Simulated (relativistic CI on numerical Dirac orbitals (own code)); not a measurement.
Calculated levels, Hs²¹⁺

Calculated at this level of theory: Dirac-Coulomb-Breit CI, KLI orbitals optimised for each configuration, model QED, unscaled Slater integrals (own radial code, finite nucleus).

Configuration list (outside the closed core [Kr] 4d10 4f14 5p6 5d10): 5s²5f⁷6s², 5s²5f⁹, 5s²5f⁸6s, 5s²5f⁶6s²7s, 5s5f⁹6s. The list is cut by size and lacks configurations that can hold low levels.

The lowest level is 5s²5f⁷6s² ⁸S°7/2, with 35 % of that term; Hund's rules for 5s²5f⁷6s² give ⁸S° with J = 7/2, in agreement.

```tsv
No.	Configuration	Term	J	E (eV)	%	Landé g	Lifetime (s)	jj configuration (%)
1	5s²5f⁷6s²	⁸S°	7/2	0.0000	35	1.674		5f7/2 (45)
2	5s²5f⁷6s²	⁸S°	7/2	3.5264	24	1.196	1.07e-03	5f7/2 (48)
3	5s²5f⁷6s²	⁶D°	5/2	6.0081	23	1.405	4.30e-04	5f5/2^5 5f7/2^2 (81)
4	5s²5f⁷6s²	⁴H°	9/2	6.3277	23	1.116	1.23e-03	5f5/2^5 5f7/2^2 (91)
5	5s²5f⁷6s²	⁶I°	7/2	6.8096	21	1.113	8.03e-04	5f5/2^5 5f7/2^2 (59)
6	5s²5f⁷6s²	⁴K°	17/2	7.1857	33	1.145		5f5/2^5 5f7/2^2 (83)
7	5s²5f⁷6s²	⁶P°	3/2	7.4392	37	1.917	1.73e-02	5f5/2^5 5f7/2^2 (57)
8	5s²5f⁷6s²	⁶I°	11/2	7.6884	30	1.091	2.46e-02	5f5/2^5 5f7/2^2 (73)
9	5s²5f⁷6s²	⁶I°	13/2	8.1138	30	1.111	7.74e-01	5f5/2^5 5f7/2^2 (73)
10	5s²5f⁷6s²	⁶I°	9/2	8.4647	17	1.163	2.61e-03	5f5/2^5 5f7/2^2 (62)
11	5s²5f⁷6s²	⁶I°	15/2	8.6713	42	1.163	2.29e-02	5f5/2^5 5f7/2^2 (54)
12	5s²5f⁷6s²	⁴D°	7/2	8.9786	26	1.296	5.20e-04	5f5/2^5 5f7/2^2 (57)
13	5s²5f⁷6s²	⁶D°	5/2	9.4846	20	1.067	8.44e-04	5f5/2^5 5f7/2^2 (56)
14	5s²5f⁷6s²	⁶G°	11/2	9.8647	27	1.207	1.12e-02	5f5/2^5 5f7/2^2 (68)
15	5s²5f⁷6s²	⁶D°	9/2	10.3706	24	1.216	8.74e-04	5f5/2^4 5f7/2^3 (67)
16	5s²5f⁷6s²	⁶D°	7/2	10.6625	16	1.070	7.08e-04	5f5/2^4 5f7/2^3 (47)
17	5s²5f⁷6s²	⁴D°	3/2	10.6695	27	0.774	2.34e-03	5f5/2^5 5f7/2^2 (51)
18	5s²5f⁷6s²	⁶H°	13/2	10.7232	22	1.154	8.19e-03	5f5/2^5 5f7/2^2 (70)
19	5s²5f⁷6s²	⁶I°	17/2	10.9565	33	1.052	9.98e-04	5f5/2^4 5f7/2^3 (78)
20	5s²5f⁷6s²	⁶P°	5/2	10.9705	37	1.406	3.35e-04	5f5/2^4 5f7/2^3 (59)
21	5s²5f⁷6s²	⁶I°	11/2	11.2519	32	1.123	1.00e-03	5f5/2^4 5f7/2^3 (67)
22	5s²5f⁷6s²	⁶D°	1/2	11.4051	65	2.523	1.26e-03	5f5/2^4 5f7/2^3 (55)
23	5s²5f⁷6s²	⁴F°	7/2	11.4613	18	1.074	8.37e-04	5f5/2^5 5f7/2^2 (45)
24	5s²5f⁷6s²	⁶D°	3/2	11.6065	27	1.590	4.96e-04	5f5/2^4 5f7/2^3 (75)
25	5s²5f⁷6s²	⁶I°	13/2	11.6982	37	1.136	1.56e-03	5f5/2^4 5f7/2^3 (56)
26	5s²5f⁷6s²	⁴D°	1/2	11.8963	42	0.159	1.11e-03	5f5/2^4 5f7/2^3 (49)
27	5s²5f⁷6s²	⁴G°	9/2	12.2885	22	1.060	3.23e-03	5f5/2^5 5f7/2^2 (54)
28	5s²5f⁷6s²	⁶I°	15/2	12.3054	26	1.122	1.40e-03	5f5/2^4 5f7/2^3 (47)
29	5s²5f⁷6s²	⁴G°	9/2	12.7121	21	1.128	8.00e-04	5f5/2^4 5f7/2^3 (69)
30	5s²5f⁷6s²	⁴N°	19/2	12.7407	38	1.045	1.88e-03	5f5/2^4 5f7/2^3 (97)
31	5s²5f⁷6s²	⁴L°	13/2	12.9396	28	1.064	8.07e-04	5f5/2^4 5f7/2^3 (92)
32	5s²5f⁷6s²	⁴N°	23/2	12.9793	44	1.064		5f5/2^4 5f7/2^3 (96)
33	5s²5f⁷6s²	⁶G°	7/2	13.0036	32	1.116	3.45e-04	5f5/2^4 5f7/2^3 (81)
34	5s²5f⁷6s²	⁶G°	5/2	13.1105	24	0.814	1.39e-03	5f5/2^4 5f7/2^3 (59)
35	5s²5f⁷6s²	⁴K°	11/2	13.2478	28	1.047	5.31e-04	5f5/2^4 5f7/2^3 (89)
36	5s²5f⁷6s²	⁴L°	15/2	13.5947	42	1.033	7.39e-04	5f5/2^4 5f7/2^3 (83)
37	5s²5f⁷6s²	²P°	3/2	13.6837	23	1.465	4.66e-04	5f5/2^4 5f7/2^3 (39)
38	5s²5f⁷6s²	⁶H°	5/2	13.7130	20	1.003	7.36e-04	5f5/2^4 5f7/2^3 (68)
39	5s²5f⁷6s²	⁴N°	21/2	13.7163	47	1.053	1.01e-01	5f5/2^4 5f7/2^3 (88)
40	5s²5f⁷6s²	⁴H°	11/2	13.8134	33	1.101	9.00e-04	5f5/2^4 5f7/2^3 (91)
41	5s²5f⁷6s²	⁶G°	9/2	13.9790	22	1.062	6.01e-04	5f5/2^4 5f7/2^3 (79)
42	5s²5f⁷6s²	⁶P°	7/2	14.1018	17	1.201	2.16e-04	5f5/2^3 5f7/2^4 (43)
43	5s²5f⁷6s²	⁶F°	5/2	14.2189	25	1.054	7.46e-04	5f5/2^4 5f7/2^3 (62)
44	5s²5f⁷6s²	⁶F°	3/2	14.4423	39	0.772	8.00e-04	5f5/2^4 5f7/2^3 (68)
45	5s²5f⁷6s²	²I°	11/2	14.4608	22	1.056	8.30e-04	5f5/2^4 5f7/2^3 (78)
46	5s²5f⁷6s²	⁴G°	7/2	14.5131	28	0.993	7.42e-04	5f5/2^4 5f7/2^3 (75)
47	5s²5f⁷6s²	⁶H°	15/2	14.7042	26	1.103	1.11e-03	5f5/2^4 5f7/2^3 (90)
48	5s²5f⁷6s²	⁴K°	15/2	14.8371	33	1.097	1.19e-03	5f5/2^4 5f7/2^3 (93)
49	5s²5f⁷6s²	⁴I°	13/2	14.8423	21	1.073	1.37e-03	5f5/2^4 5f7/2^3 (79)
50	5s²5f⁷6s²	⁴L°	17/2	14.8799	32	1.039	1.72e-03	5f5/2^4 5f7/2^3 (64)
51	5s²5f⁷6s²	²H°	9/2	14.9888	24	1.061	8.58e-04	5f5/2^4 5f7/2^3 (79)
52	5s²5f⁷6s²	⁶G°	7/2	15.1349	20	1.027	8.95e-04	5f5/2^4 5f7/2^3 (72)
53	5s²5f⁷6s²	⁴H°	11/2	15.2164	28	1.090	8.96e-04	5f5/2^4 5f7/2^3 (78)
54	5s²5f⁷6s²	⁴G°	9/2	15.2331	18	1.055	6.76e-04	5f5/2^4 5f7/2^3 (65)
55	5s²5f⁷6s²	⁴L°	19/2	15.3012	30	1.063	1.14e-02	5f5/2^4 5f7/2^3 (87)
56	5s²5f⁷6s²	⁴I°	13/2	15.3287	33	1.060	3.10e-03	5f5/2^4 5f7/2^3 (85)
57	5s²5f⁷6s²	⁴D°	3/2	15.4444	51	1.058	5.74e-04	5f5/2^4 5f7/2^3 (51)
58	5s²5f⁷6s²	⁴L°	17/2	15.4613	28	1.062	1.21e-03	5f5/2^4 5f7/2^3 (87)
59	5s²5f⁷6s²	⁴D°	1/2	15.4775	78	0.203	2.66e-03	5f5/2^4 5f7/2^3 (64)
60	5s²5f⁷6s²	²I°	13/2	15.4784	20	1.057	1.24e-03	5f5/2^4 5f7/2^3 (78)
61	5s²5f⁷6s²	⁴G°	9/2	15.5070	32	1.136	4.42e-04	5f5/2^3 5f7/2^4 (50)
62	5s²5f⁷6s²	⁴H°	7/2	15.7086	21	1.081	5.32e-04	5f5/2^4 5f7/2^3 (63)
63	5s²5f⁷6s²	⁴G°	5/2	15.8740	37	0.785	1.16e-03	5f5/2^4 5f7/2^3 (64)
64	5s²5f⁷6s²	⁴G°	11/2	16.0767	27	1.082	6.64e-04	5f5/2^4 5f7/2^3 (49)
65	5s²5f⁷6s²	⁴G°	5/2	16.3396	23	1.149	2.02e-04	5f5/2^3 5f7/2^4 (60)
66	5s²5f⁷6s²	⁴H°	11/2	16.4133	16	1.126	5.17e-04	5f5/2^3 5f7/2^4 (53)
67	5s²5f⁷6s²	⁴G°	7/2	16.4297	31	0.976	6.26e-04	5f5/2^4 5f7/2^3 (64)
68	5s²5f⁷6s²	⁴D°	5/2	16.4911	40	1.284	8.65e-04	5f5/2^4 5f7/2^3 (85)
69	5s²5f⁷6s²	²L°	17/2	16.5178	28	1.053	5.22e-04	5f5/2^4 5f7/2^3 (49)
70	5s²5f⁷6s²	⁴L°	19/2	16.6526	45	1.065	1.59e-03	5f5/2^3 5f7/2^4 (63)
```

Energies count from the lowest computed level; ° marks odd parity; lifetimes are radiative, by E1, M1, E2, M2 decay to levels of this space only; some are left blank where a channel outside the calculation adds to the decay or the decay crosses a small, uncertain gap. Filled j subshells are mostly left out of the jj labels.

The mean weight of the leading LS term, summed over parents, in these 70 levels is 30 %, and that of the leading jj configuration (from the same eigenvectors) 68 %, so jj coupling describes them better and the LS labels are nominal.

At this charge energies of transitions that change n are usually good to better than 1 %, and those within a shell (Δn = 0) to a few per cent. Terms inside the open d or f shell come out 10 to 20 % too wide with unscaled integrals.

LS names give the leading component of a level, which can be under half, so a name can repeat, a term be missing and a line seem to break the LS rules.

Timing: the run behind this needed 1.9 s (wall time) on one thread (processor not recorded).
